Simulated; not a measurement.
```yaml
crystal:
  periodic: [false, false, false]
  atoms:
    - {symbol: B, position_ang: [-1.111695, 0.983161, 0.171184]}
    - {symbol: Si, position_ang: [0.364240, -0.267778, -0.342404]}
    - {symbol: O, position_ang: [0.818965, -1.127456, 0.956973]}
    - {symbol: F, position_ang: [-0.149938, -1.221509, -1.509869]}
    - {symbol: F, position_ang: [1.650102, 0.448291, -0.952427]}
    - {symbol: H, position_ang: [-1.089102, 2.142327, -0.109281]}
    - {symbol: H, position_ang: [-2.056079, 0.563651, 0.767788]}
    - {symbol: H, position_ang: [1.665708, -1.577785, 0.962139]}
basis:
  gaussian: {orbitals: STO-3G, fitting: {mean_field: cc-pVTZ-jkfit}}
magnetization: {spin_polarized: true, initial_magnetization: 3}
hamiltonian: {xc: {name: wB97X-V}}
scf: {lower_state_search: light}
```

```sh
$ dft run in.yaml --threads 2 --pin off --events-out ev --progress --plain --max-ram 4352MiB
```

Shortened log:

```
Error: a molecule whose nuclei and cores have a total charge of 48 cannot have a net charge of 0 together with 3 unpaired electrons
```

(1) Something in this input is off. What?

## Answers

(1) The number of unpaired electrons doesn't fit the electron count. The program refused the input.
